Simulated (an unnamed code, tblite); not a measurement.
Cost and result up the ladder for GaH2(CF3) (CH₂F₃Ga) (7 atoms). The state is a singlet with charge 0. Geometry: r2SCAN-D4/def2-SVP.

```csv
atom,x (Å),y (Å),z (Å)
Ga1,-0.2591,-1.1359,-0.0728
H2,0.0908,-2.0172,1.1615
H3,-0.9947,-1.6229,-1.3551
C4,0.2241,0.8166,0.0323
F5,1.3309,1.0713,0.7645
F6,-0.8023,1.4787,0.6370
F7,0.4102,1.4094,-1.1674
```

The unnamed code on 4 threads of Arm Neoverse V1 on a shared host; xTB runs through tblite. Times are rough, summed over both states, and most runs start from the orbitals of an earlier one. PBE0-D4/def2-TZVP serves as the yardstick here, not as an exact answer. The other state is a doublet.

The xTB rows come from tblite. HOMO above LUMO, or a gap near zero within one spin, warns that the state may not be the lowest or that an electron is smeared out.

Raw xTB energies of ions are shifted by several eV.

```csv
level,functions,wall time,vertical IE (eV),difference from PBE0-D4/def2-TZVP (eV),remarks
GFN2-xTB,27,–,15.26,4.25,–
GFN1-xTB,29,–,15.43,4.42,–
PBE-D4/def2-TZVP,184,4.9 s,10.59,-0.42,gap within one spin near zero (+1 doublet)
PBE0-D4/def2-TZVP,184,6.9 s,11.01,0.00,–
r2SCAN-D4/def2-TZVP,184,12 s,10.78,-0.23,–
```
